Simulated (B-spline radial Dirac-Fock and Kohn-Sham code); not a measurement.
Model: the Dirac equation of a negative muon with reduced mass in the field of a spherical finite nucleus, with the Uehling potential to all orders; nuclear polarisation, deformation, hyperfine structure, self-energy, higher-order vacuum polarisation, relativistic recoil and electron screening are left out. Program: a radial B-spline solver. The nuclear charge is a Fermi distribution (skin thickness 2.3 fm).

Task: A muonic atom of atomic mass 218.01 u emits these computed lines: 2p3/2 → 1s1/2 6153 keV, 3d5/2 → 2p3/2 2708 keV, 4f7/2 → 3d5/2 1033 keV, 5g9/2 → 4f7/2 475.1 keV. Which element is it, and what rms charge radius was used?

Result: Radon (Z = 86, nuclide ²¹⁸Rn); the high transitions hardly feel the nucleus and fix Z. The 2p → 1s line lies 11900 keV below the value for a point nucleus without QED, which for this nuclear model gives a radius near 5.65 fm (5.654 fm was used).
